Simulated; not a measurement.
Reactions of F$_{2}$H$_{3}$NSSi, SMILES `N[Si](F)(F)S`.

Program: an electronic-structure code. Geometries: PBE0-D4/def2-TZVP. ΔE: electronic, gas phase. CBS: MP2 limit from def2 TZ/QZ plus the TZ coupled-cluster correction, frozen cores. This one scheme is used for every species. DFT in def2-TZVPP. Open shells (•) are unrestricted, without spin–orbit coupling. For Br, Ge outer-core shells are correlated without core-valence functions, which leaves a few kJ/mol of doubt a bond. Scalar relativity is left out up to krypton. Each species was taken in one conformer, which may not be the lowest.

```tsv
reaction	r2SCAN-D4 (kJ/mol)	PBE-D4 (kJ/mol)	ωB97M-V (kJ/mol)	PBE0-D4 (kJ/mol)
`N[Si](F)(F)S` → `[SH]`• + `N[Si](F)F`•	401	406	427	410
`N[Si](F)(F)S` + GeH₄ → `F[Si](F)(S)[GeH3]` + NH₃	68	52	73	61
`N[Si](F)(F)S` + HBr → `N[Si](F)(F)Br` + H₂S	-27	-24	-29	-26
`N[Si](F)(F)S` + `CNBS` → `CN[Si](N)(F)F` + `SBS`	30	34	32	32
`N[Si](F)(F)S` + CH₃OH → `CO[Si](F)(F)S` + NH₃	-40	-36	-40	-36
`N[Si](F)(F)S` + H₂ → `N[SiH](F)S` + H–F	142	126	136	127
`N[Si](F)(F)S` + H₂ → `F[SiH](F)S` + NH₃	63	55	60	56
`N[Si](F)(F)S` + `O[CH2][GeH3]` → `F[SiH](F)S` + `[NH2][GeH2][CH2]O`	69	61	70	67
`N[Si](F)(F)S` + H₂S → `F[Si](F)(S)S` + NH₃	13	5	17	10
`N[Si](F)(F)S` + CH₃OH → `CO[Si](N)(F)F` + H₂S	-54	-41	-56	-47
```

Give the CCSD(T)/CBS values in the same order. (Best estimate.)

Computed: 421, 68, -30, 29, -41, 132, 58, 67, 16, -57 kJ/mol.

Largest T1 diagnostic: 0.014, for `SBS`.

Wall times of runs on species here (2 to 12 atoms): PBE-D4/def2-TZVPP single point (22 runs), 0.1 to 7.5 s each; r2SCAN-D4/def2-TZVPP single point (22 runs), 0.2 to 9 s each; PBE0-D4/def2-TZVP relaxation (22 runs), 0.15 to 94 s each; PBE0-D4/def2-TZVP vibrational analysis (20 runs), 0.15 s to 4.9 min each. They ran on 2 to 4 threads of various AMD EPYC and Arm Neoverse processors (where recorded). Some hosts were shared, and the program was a development build.
